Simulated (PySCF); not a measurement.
Task: What does the PBE0-D3(BJ)/def2-SVP structure of `FC(F)=C(F)/C=C(/F)CCl` look like in three dimensions?

Result: 
```xyz
13
C5H3ClF4 angstrom
F      1.6148    1.5393   -2.3779
C      1.9481    0.6631   -1.4651
F      3.2031    0.3179   -1.5330
C      1.0810    0.1763   -0.5627
F      1.5615   -0.7127    0.3137
C     -0.3082    0.5550   -0.5033
C     -1.2417    0.1387    0.3676
F     -2.4829    0.6062    0.2258
C     -1.1159   -0.8012    1.5053
Cl    -1.9640   -2.3463    1.1612
H     -0.6363    1.2662   -1.2643
H     -0.0695   -1.0319    1.7197
H     -1.5954   -0.3689    2.3945
```

Orientation and origin are arbitrary. Atoms count from 1 in this order. The 4 C–C bonds span 1.343 Å (C2=C4, drawn double) to 1.481 Å (C7–C9, drawn single), a spread of 0.138 Å. The C–F distances run from 1.303 Å (C2–F3, drawn single) to 1.338 Å (C4–F5, drawn single), a spread of 0.035 Å. Of the pairs four or more bonds apart, F5···H12 is among the closest relative to their van der Waals radii: 2.18 Å, 82 % of the sum of Bondi's values.

Bonds between heavy atoms (Å): F1–C2 1.308, C2–F3 1.303, C2=C4 1.343, C4–F5 1.338, C4–C6 1.441, C6=C7 1.343, C7–F8 1.334, C7–C9 1.481, C9–Cl10 1.796.

Level of theory: PBE0-D3(BJ)/def2-SVP geometry optimisation, gas phase in PySCF.

Point group: C1 (no symmetry element, even within 0.4 Å). No PBE0-D3(BJ)/def2-SVP frequencies stand behind this structure, so it isn't proved a minimum. One conformer, not necessarily the lowest (C2–C4–C6–C7 -179°, C6–C7–C9–Cl10 -110°).

The PBE0-D3(BJ)/def2-SVP geometry optimisation behind this (13 atoms in its input) took 3.7 min on one thread (processor not recorded).
